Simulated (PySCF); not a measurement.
C₄H₁₃N₂Si, doublet, at a GFN2-xTB geometry, with bond 14-4 at 2.2 times its length; B3LYP/STO-3G run with PySCF.

Input for PySCF:
```python
from pyscf import gto, scf, dft

mol = gto.M(
    atom='''
C    -1.43929946   -0.60210120   -1.25874826
C    -1.11452609    0.20299093   -0.00210525
C    -1.97587689    1.47610705    0.02691534
C    -1.42085974   -0.63418313    1.25117763
N     0.26488671    0.60490912   -0.02862849
Si    1.65063037   -0.40958775   -0.38545330
N     2.72299624   -0.15477223    0.86701315
H    -1.14453952   -0.04278405   -2.14260525
H    -0.90836043   -1.54938180   -1.25735933
H    -2.50650997   -0.80396194   -1.30865345
H    -3.03191333    1.21875563    0.02313012
H    -1.76524936    2.05933086    0.92126911
H    -1.76120123    2.08994003   -0.84471760
H    -0.07225743   -2.60827749    1.25432651
H    -2.47017268   -0.91815535    1.27051360
H    -1.19386753   -0.06451951    2.14963564
H     0.45383763    1.28877014    0.69041255
H     1.23426674   -1.81697012   -0.24123353
H     1.90490639   -0.13726150   -1.80647459
H     3.67602941    0.13412487    0.71769085
''',
    basis='sto-3g',
    spin=1,
    verbose=4,
)

mf = dft.UKS(mol)
mf.xc = 'b3lyp'
mf.kernel()
mo_i, mo_e, stable_i, stable_e = mf.stability(internal=True, external=False, return_status=True, nroots=6, tol=1e-6)
print('internally stable:', stable_i, ' externally stable:', stable_e)
if not stable_i:
    umf = mf.copy()
    umf.scf_summary = {}
    umf.kernel(umf.make_rdm1(mo_i, mf.mo_occ))
```

Problem. Predict the main parts of the log of this PySCF run.

Solution. 
```
PySCF version 2.14.0

[INPUT] verbose = 4
[INPUT] num. atoms = 20
[INPUT] num. electrons = 65
[INPUT] charge = 0
[INPUT] spin (= nelec alpha-beta = 2S) = 1
[INPUT] symmetry False subgroup None
[INPUT] Mole.unit = angstrom
[INPUT] Symbol           X                Y                Z      unit          X                Y                Z       unit  Magmom
[INPUT]  1 C     -1.439299460000  -0.602101200000  -1.258748260000 AA   -2.719881790634  -1.137806367272  -2.378689471173 Bohr   0.0
[INPUT]  2 C     -1.114526090000   0.202990930000  -0.002105250000 AA   -2.106149068782   0.383597263471  -0.003978345924 Bohr   0.0
[INPUT]  3 C     -1.975876890000   1.476107050000   0.026915340000 AA   -3.733866177957   2.789438055040   0.050862621150 Bohr   0.0
[INPUT]  4 C     -1.420859740000  -0.634183130000   1.251177630000 AA   -2.685035770021  -1.198432428519   2.364383053882 Bohr   0.0
[INPUT]  5 N      0.264886710000   0.604909120000  -0.028628490000 AA    0.500563335937   1.143112567052  -0.054100005460 Bohr   0.0
[INPUT]  6 Si     1.650630370000  -0.409587750000  -0.385453300000 AA    3.119239332189  -0.774008671477  -0.728401170810 Bohr   0.0
[INPUT]  7 N      2.722996240000  -0.154772230000   0.867013150000 AA    5.145717131820  -0.292477126388   1.638417399896 Bohr   0.0
[INPUT]  8 H     -1.144539520000  -0.042784050000  -2.142605250000 AA   -2.162866231541  -0.080850137000  -4.048937115555 Bohr   0.0
[INPUT]  9 H     -0.908360430000  -1.549381800000  -1.257359330000 AA   -1.716552435092  -2.927907264386  -2.376064773867 Bohr   0.0
[INPUT] 10 H     -2.506509970000  -0.803961940000  -1.308653450000 AA   -4.736617371792  -1.519267881174  -2.472996612467 Bohr   0.0
[INPUT] 11 H     -3.031913330000   1.218755630000   0.023130120000 AA   -5.729485827118   2.303114353472   0.043709592028 Bohr   0.0
[INPUT] 12 H     -1.765249360000   2.059330860000   0.921269110000 AA   -3.335837831964   3.891571325265   1.740946304922 Bohr   0.0
[INPUT] 13 H     -1.761201230000   2.089940030000  -0.844717600000 AA   -3.328187974947   3.949414273465  -1.596284916600 Bohr   0.0
[INPUT] 14 H     -0.072257430000  -2.608277490000   1.254326510000 AA   -0.136546753165  -4.928930112968   2.370333574682 Bohr   0.0
[INPUT] 15 H     -2.470172680000  -0.918155350000   1.270513600000 AA   -4.667949845583  -1.735062151304   2.400922741535 Bohr   0.0
[INPUT] 16 H     -1.193867530000  -0.064519510000   2.149635640000 AA   -2.256082660711  -0.121924203591   4.062222627204 Bohr   0.0
[INPUT] 17 H      0.453837630000   1.288770140000   0.690412550000 AA    0.857628825722   2.435422602117   1.304690632463 Bohr   0.0
[INPUT] 18 H      1.234266740000  -1.816970120000  -0.241233530000 AA    2.332426103260  -3.433575903318  -0.455865303762 Bohr   0.0
[INPUT] 19 H      1.904906390000  -0.137261500000  -1.806474590000 AA    3.599751370034  -0.259386642447  -3.413742226086 Bohr   0.0
[INPUT] 20 H      3.676029410000   0.134124870000   0.717690850000 AA    6.946688810746   0.253459270793   1.356239148606 Bohr   0.0

nuclear repulsion = 396.411869770677
number of shells = 36
number of NR pGTOs = 156
number of NR cGTOs = 52
basis = sto-3g
ecp = {}

******** <class 'pyscf.dft.uks.UKS'> ********
method = UKS
initial guess = minao
damping factor = 0
level_shift factor = 0
DIIS = <class 'pyscf.scf.diis.CDIIS'>
diis_start_cycle = 1
diis_space = 8
diis_damp = 0
SCF conv_tol = 1e-09
SCF conv_tol_grad = None
SCF max_cycles = 50
direct_scf = True
direct_scf_tol = 1e-13
number electrons alpha = 33  beta = 32
XC library pyscf.dft.libxc version 7.1.2
    S. Lehtola, C. Steigemann, M. J. T. Oliveira, and M. A. L. Marques,  SoftwareX 7, 1–5 (2018)
XC functionals = b3lyp
    P. J. Stephens, F. J. Devlin, C. F. Chabalowski, and M. J. Frisch,  J. Phys. Chem. 98, 11623 (1994)
radial grids:
    Treutler-Ahlrichs [JCP 102, 346 (1995); DOI:10.1063/1.469408] (M4) radial grids

becke partition: Becke, JCP 88, 2547 (1988); DOI:10.1063/1.454033
pruning grids: <function nwchem_prune>
grids dens level: 3
symmetrized grids: False
atomic radii adjust function: <function treutler_atomic_radii_adjust>
small_rho_cutoff = 0
Set gradient conv threshold to 3.16228e-05
tot grids = 230960
init E= -552.686239486042

cycle= 1 E= -551.795950017923  delta_E= 0.89  |g|= 0.595  |ddm|= 3.81
cycle= 2 E= -548.491704074652  delta_E=  3.3  |g|= 1.83  |ddm|= 3.48
cycle= 3 E= -551.859364489696  delta_E= -3.37  |g|= 0.521  |ddm|=  2.9
cycle= 4 E= -552.113159370705  delta_E= -0.254  |g|= 0.299  |ddm|= 1.81
cycle= 5 E= -552.213682230572  delta_E= -0.101  |g|= 0.18  |ddm|= 0.785
cycle= 6 E= -552.223505279463  delta_E= -0.00982  |g|= 0.143  |ddm|= 0.445
cycle= 7 E= -552.247150605077  delta_E= -0.0236  |g|= 0.0692  |ddm|= 0.272
cycle= 8 E= -552.257739376222  delta_E= -0.0106  |g|= 0.0441  |ddm|= 0.23
cycle= 9 E= -552.262313367094  delta_E= -0.00457  |g|= 0.0425  |ddm|= 0.113
cycle= 10 E= -552.250185538551  delta_E= 0.0121  |g|= 0.0228  |ddm|= 0.419
cycle= 11 E= -552.249802862413  delta_E= 0.000383  |g|= 0.0178  |ddm|= 0.282
cycle= 12 E= -552.252340569954  delta_E= -0.00254  |g|= 0.0187  |ddm|= 0.373
cycle= 13 E= -552.250005731961  delta_E= 0.00233  |g|= 0.0104  |ddm|= 0.131
cycle= 14 E= -552.249351867134  delta_E= 0.000654  |g|= 0.00236  |ddm|= 0.0944
cycle= 15 E= -552.249322502142  delta_E= 2.94e-05  |g|= 0.000224  |ddm|= 0.0267
cycle= 16 E= -552.24932253057  delta_E= -2.84e-08  |g|= 7.75e-05  |ddm|= 0.00226
cycle= 17 E= -552.249322532539  delta_E= -1.97e-09  |g|= 3.66e-05  |ddm|= 0.000651
cycle= 18 E= -552.249322534619  delta_E= -2.08e-09  |g|= 1.31e-05  |ddm|= 0.000316
cycle= 19 E= -552.249322534783  delta_E= -1.64e-10  |g|= 4.16e-06  |ddm|= 9.48e-05
Extra cycle  E= -552.249322534904  delta_E= -1.2e-10  |g|= 5.23e-06  |ddm|= 3.32e-05
converged SCF energy = -552.249322534904  <S^2> = 0.75329817  2S+1 = 2.0032955
uhf_internal: lowest eigs of H = [-0.23037823  0.09659233  0.10005277  0.12102812  0.15305777  0.22869791]
<class 'pyscf.dft.uks.UKS'> wavefunction has an internal instability
internally stable: False  externally stable: None

******** <class 'pyscf.dft.uks.UKS'> ********
method = UKS
initial guess = minao
damping factor = 0
level_shift factor = 0
DIIS = <class 'pyscf.scf.diis.CDIIS'>
diis_start_cycle = 1
diis_space = 8
diis_damp = 0
SCF conv_tol = 1e-09
SCF conv_tol_grad = None
SCF max_cycles = 50
direct_scf = True
direct_scf_tol = 1e-13
number electrons alpha = 33  beta = 32
XC library pyscf.dft.libxc version 7.1.2
    S. Lehtola, C. Steigemann, M. J. T. Oliveira, and M. A. L. Marques,  SoftwareX 7, 1–5 (2018)
XC functionals = b3lyp
    P. J. Stephens, F. J. Devlin, C. F. Chabalowski, and M. J. Frisch,  J. Phys. Chem. 98, 11623 (1994)
radial grids:
    Treutler-Ahlrichs [JCP 102, 346 (1995); DOI:10.1063/1.469408] (M4) radial grids

becke partition: Becke, JCP 88, 2547 (1988); DOI:10.1063/1.454033
pruning grids: <function nwchem_prune>
grids dens level: 3
symmetrized grids: False
atomic radii adjust function: <function treutler_atomic_radii_adjust>
small_rho_cutoff = 0
Set gradient conv threshold to 3.16228e-05
init E= -552.267052780747
cycle= 1 E= -552.277419940732  delta_E= -0.0104  |g|= 0.0218  |ddm|= 0.256
cycle= 2 E= -552.278304216508  delta_E= -0.000884  |g|= 0.0143  |ddm|= 0.0833
cycle= 3 E= -552.278527396368  delta_E= -0.000223  |g|= 0.00447  |ddm|= 0.0315
cycle= 4 E= -552.27859239396  delta_E= -6.5e-05  |g|= 0.00107  |ddm|= 0.028
cycle= 5 E= -552.278593450785  delta_E= -1.06e-06  |g|= 0.000309  |ddm|= 0.00266
cycle= 6 E= -552.278593556298  delta_E= -1.06e-07  |g|= 0.000123  |ddm|= 0.000993
cycle= 7 E= -552.278593568539  delta_E= -1.22e-08  |g|= 3.92e-05  |ddm|= 0.000267
cycle= 8 E= -552.278593570474  delta_E= -1.93e-09  |g|= 7.25e-06  |ddm|= 0.000116
cycle= 9 E= -552.278593570537  delta_E= -6.34e-11  |g|= 2.93e-06  |ddm|= 2.31e-05
Extra cycle  E= -552.278593570552  delta_E= -1.46e-11  |g|= 2.33e-06  |ddm|= 1.07e-05
converged SCF energy = -552.278593570552  <S^2> = 1.5379163  2S+1 = 2.6742598
```
